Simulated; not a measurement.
Reactions of CH$_{4}$CdO, SMILES `[CH3][Cd][OH]`.

Isolated molecules relaxed with PBE0-D4/def2-TZVP; ΔE leaves out vibrations. CCSD(T)/CBS is the MP2 limit (def2-TZVPP, def2-QZVPP) plus CCSD(T) − MP2 in def2-TZVPP, frozen cores. This one scheme is used for every species, atoms too. Functionals use def2-TZVPP. Open shells (•) are unrestricted, without spin–orbit coupling. Spin–orbit coupling would lower the free atoms: a little for C, O. def2 core potentials past Kr. Bonds to Br, Cd are less sure, by a few kJ/mol each and by 10 to 20 or more in all where they break to atoms, as the def2 sets lack core-valence functions. Scalar relativity is left out up to krypton. One conformer a species, not always the lowest.

| reaction | PBE-D4 (kcal/mol) | CCSD(T)/def2-SVP (kcal/mol) | CCSD/CBS(def2) (kcal/mol) | CCSD(T)/CBS(def2) (kcal/mol) |
| --- | --- | --- | --- | --- |
| `[CH3][Cd][OH]` → C• + Cd (atom) + 4 H• + O• | 521.2 | 480.9 | 506.6 | 514.8 |
| `[CH3][Cd][OH]` + `ClC1CO1` → `[OH][Cd][Cl]` + `CC1CO1` | -32.7 | -39.7 | -39.4 | -37.6 |
| `[CH3][Cd][OH]` + NH₃ → `[NH2][Cd][OH]` + CH₄ | -1.1 | -2.7 | -1.0 | -1.0 |
| `[CH3][Cd][OH]` + H₂S → `[CH3][Cd][SH]` + H₂O | -18.4 | -18.1 | -20.0 | -19.8 |
| `[CH3][Cd][OH]` + `C[CH](C)[AlH][OH]` → `[CH3][Cd][CH](C)C` + `[OH][AlH][OH]` | -21.8 | -24.7 | -23.8 | -24.0 |
| `[CH3][Cd][OH]` + `CC(C)(C)O` → `[CH3][Cd][O]C(C)(C)C` + H₂O | -0.2 | -3.0 | 0.1 | -0.8 |
| `[CH3][Cd][OH]` + HCl → `[CH3][Cd][Cl]` + H₂O | -26.8 | -28.4 | -30.0 | -29.1 |
| `[CH3][Cd][OH]` + H–F → `[CH3][Cd][F]` + H₂O | -10.1 | -10.5 | -10.0 | -9.3 |
| `[CH3][Cd][OH]` + `[SiH3]O[Si]S` → `[CH3][Cd][SH]` + `O[Si]O[SiH3]` | -28.0 | -31.0 | -32.7 | -31.6 |
| `[CH3][Cd][OH]` + HBr → `[CH3][Cd][Br]` + H₂O | -31.6 | -33.8 | -35.6 | -34.6 |

Largest T1 diagnostic: 0.016, for `[NH2][Cd][OH]`.

Wall times of runs on species here (2 to 19 atoms): PBE-D4/def2-TZVPP single point (23 runs), 0.2 to 15 s each on 2 to 4 threads, plus one NVIDIA H100 GPU for 2 of the runs; PBE0-D4/def2-TZVP vibrational analysis (21 runs), 0.8 s to 3.2 min each on 2 to 4 threads, plus one NVIDIA H100 GPU for one of the runs. They ran on various AMD EPYC, Arm Neoverse and Intel Xeon processors (where recorded). Some hosts and some GPUs were shared, so the times are rough. The program was a development build.
